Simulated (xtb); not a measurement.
Cl₂F₄Ga₂, singlet, geometry from GFN2-xTB (such geometries of metal compounds can be far from the true shape), atoms displaced at random by about 0.06 Å a coordinate; xtb with GFN2-xTB.

Starting point, a job that works:

Here is a job for xtb.
```
$ xtb mol.xyz --gfn 2 --chrg 0 --uhf 0 --ohess --json

# file mol.xyz
8

Ga     1.53748334     0.02417112    -0.10466023
Ga    -1.43730097    -0.02215819    -0.01325052
Cl     0.04293652     1.59186342     0.00602401
F      2.46613797    -0.10278821     1.37252800
F      2.42134667    -0.03290968    -1.43785956
Cl    -0.08258109    -1.71931580     0.07610983
F     -2.40503647    -0.03941074     1.53689109
F     -2.36369155    -0.00273480    -1.44166095
```

It converges to -30.82379 Eh.

Edit:
```diff
-$ xtb mol.xyz --gfn 2 --chrg 0 --uhf 0 --ohess --json
+$ xtb mol.xyz --gfn 3 --chrg 0 --uhf 0 --ohess --json
```

What happens when this is run?

--gfn 3 names no method. The program accepts it and gives the same energy as the correct input, -30.82379 Eh, so here the slip does no harm.

Edit:
```diff
-$ xtb mol.xyz --gfn 2 --chrg 0 --uhf 0 --ohess --json
+$ xtb mol.xyz --gfn 2 --chrg 0 --uhf 0 --ohess --gnf2 --json
```

What does the program do after this edit?

An option is misspelt. The program ignores the option; the run is otherwise unchanged.

Edit:
```diff
-$ xtb mol.xyz --gfn 2 --chrg 0 --uhf 0 --ohess --json
+$ xtb mol.xyz --gfn 2 --chrg 0 --uhf 0 --ohess --iterations 3 --json
```

Predict the outcome of the edited job.

--iterations 3 is too few SCF cycles. The run doesn't converge: `-1- scf: Self consistent charge iterator did not converge`.
